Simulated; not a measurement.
All-electron atom: Ac LXXX in [Ne].

All-electron calculation, scalar-relativistic Kohn-Sham, PBEsol, spin-polarised, spherical densities, finite nucleus; Fermi nuclear charge, rms radius 5.6697 fm. Program: a radial shooting solver on a logarithmic mesh with Libxc functionals.

Energy parts (eV):
total: -455839.43
kinetic: 556675.88
electron-nucleus: -1035561.26
Hartree: 27630.85
exchange-correlation: -4584.90

Orbitals (lengths in bohr, moments of r in powers of bohr):
orbital,occ.,eigenvalue (eV),<r>,<r^2>,<r^4>,<1/r>
1s,2,-114953.9,0.01432,0.0002868,2.324e-07,115.7
2s,2,-27291.88,0.05940,0.004187,0.00003030,27.65
2p,6,-24185.54,0.05461,0.003640,0.00002600,23.50

The highest occupied level is 2p at -24186 eV. The density falls to 0.001 e/bohr^3 at r = 0.26 bohr.

The calculation behind this took 0.06 s of wall time on one thread (processor not recorded).
